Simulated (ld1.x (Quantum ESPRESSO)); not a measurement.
## Building the ultrasoft potential for californium (PBE, scalar-relativistic).

```json
{
 "Element": "Cf (Z = 98)",
 "Generator": "ld1.x (Quantum ESPRESSO) 7.5",
 "Type": "ultrasoft",
 "Functional": "PBE",
 "Relativity": "scalar-relativistic",
 "Frozen core": "[Rn]",
 "Valence charge": "12",
 "Reference configuration": "5f10 6d0.5 7s1.5 7p0",
 "Partial waves": "7s (bound): rcut 3.35, rcutus 3.60 bohr; 7s channel at 2.1 Ry: rcut 3.35, rcutus 3.60 bohr; 7p (bound, empty): rcut 2.50, rcutus 3.35 bohr; 7p channel at 2.95 Ry: rcut 2.50, rcutus 3.35 bohr; 6d (bound): rcut 3.35, rcutus 3.75 bohr; 6d channel at 5.25 Ry: rcut 3.35, rcutus 3.75 bohr; 5f (bound): rcut 0.80, rcutus 1.00 bohr; 5f channel at 0.1 Ry: rcut 0.80, rcutus 1.00 bohr",
 "Local potential": "all-electron potential smoothed inside 1.45 bohr (lloc = -2)",
 "Core correction": "none",
 "Augmentation charge": "PSQ, radius 0.85 bohr"
}
```

(1) Does this generation succeed?

Answers

(1) No. ld1.x (Quantum ESPRESSO) 7.5 stopped with "run_pseudo: Errors in PS-KS equation": the pseudo-atom solver did not find the valence states with the expected number of nodes, which is the usual sign of a ghost state. Before that it printed "Warning: n=1, l=0 expected 0 nodes, found 1".

The run behind this lasted 1.9 s of wall time on one thread (processor not recorded).
